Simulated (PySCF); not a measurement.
Bonds: Cu1-As2, Cu1-N15, As2-C3, As2-C4, As2-C5. C3 carries H6, H7, H8; C4 carries H9, H10, H11; C5 carries H12, H13, H14; N15 carries H16, H17.

Geometry: PBE0-D3(BJ)/def2-SVP; GIAO shifts from PySCF 2.14.0 with density-fitted response routines, gas phase, non-relativistic, averaged over equivalent atoms.

At B3LYP/pcSseg-1 (pcSseg-2 on Cu) (237 basis functions, 43 s wall time on 1 thread of an Arm Neoverse V2, shared host):
```json
{"atoms": "As2", "δ (ppm)": "519.7"}
{"atoms": "C3/C4/C5", "δ (ppm)": "14.9"}
{"atoms": "H6/H7/H8/H9/H10/H11/H12/H13/H14", "δ (ppm)": "1.04"}
{"atoms": "H16/H17", "δ (ppm)": "-1.07"}
{"atoms": "N15", "δ (ppm)": "-7.1"}
```

Scale: 75As (σref 1863.78) vs AsH3; 13C (σref 179.24) and 1H (σref 31.38) vs TMS; NH3 for 15N (σref 263.54) (reference shieldings calculated alike).

**Question.** Predict the values at PBE/pcSseg-1 (pcSseg-2 on Cu) on the same geometry.

**Answer.** 
```
                          atoms  δ at PBE/pcSseg-1 (pcSseg-2 on Cu)  change
                            As2                               535.0   +15.3
                       C3/C4/C5                                15.9    +1.0
H6/H7/H8/H9/H10/H11/H12/H13/H14                                1.06   +0.02
                        H16/H17                               -0.53   +0.54
                            N15                                 8.6   +15.7
```

δ = σ(ref) − σ, references computed at the same level: 75As (σref 1871.14) against AsH3; 13C (σref 180.03), 1H (σref 31.20) against TMS; 15N (σref 265.06) vs NH3.

The largest change is at N15 (nitrogen bonded to Cu, 2 H). Cost: 237 basis functions, 69 s wall time on 1 thread of an Arm Neoverse V2, shared host.

Relativistic effects, spin–orbit coupling among them, are left out; they matter for As and for the light atoms bonded to it. Experimental scales use liquid or dissolved standards, which lie at an offset from isolated NH3 (liquid NH3: subtract about 20 ppm).
